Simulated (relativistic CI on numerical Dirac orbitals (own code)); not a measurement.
Method of calculation: Dirac-Coulomb-Breit CI, orbitals from a KLI potential per configuration, QED by a radiative potential, unscaled Slater integrals (own radial code, finite nucleus).

The strongest absorption lines from the ground level of an ion, among the configurations computed and to levels below about 49500 eV (vacuum wavelength in Å, gf): 0.3086 (1), 0.3087 (1.4), 0.3436 (0.65), 0.3637 (0.76), 0.4801 (3.9), 0.4805 (1.2), 0.7770 (0.87), 0.7860 (0.85).

(1) Which ion is it?
A. Mt¹⁰¹⁺
B. Og¹¹²⁺
C. Og¹⁰⁸⁺
D. Og¹¹⁰⁺

Answers

(1) D. Og¹¹⁰⁺ has 8 electrons and the ground level 2s²2p⁴ ³P2; the strongest line goes to 2s²2p³3d ³D°3. The pattern of lines fixes the number of electrons, and along that sequence the line energies rise steadily with the charge (about as its square where n changes within one kind of shell, about linearly where n is kept but much faster in heavy ions where fine structure, which grows about as Z⁴, sets the gap, and irregularly where shells cross), which fixes Z. Configurations outside the model, such as inner-shell arrays, can give stronger lines. At this charge energies of transitions that change n are usually good to better than 1 %, and those within a shell (Δn = 0) to a few per cent.

LS names give the leading component of a level, which can be under half, so a name can repeat, a term be missing and a line seem to break the LS rules.

Cost: the run behind this took 1.1 s of wall time on one thread (processor not recorded).
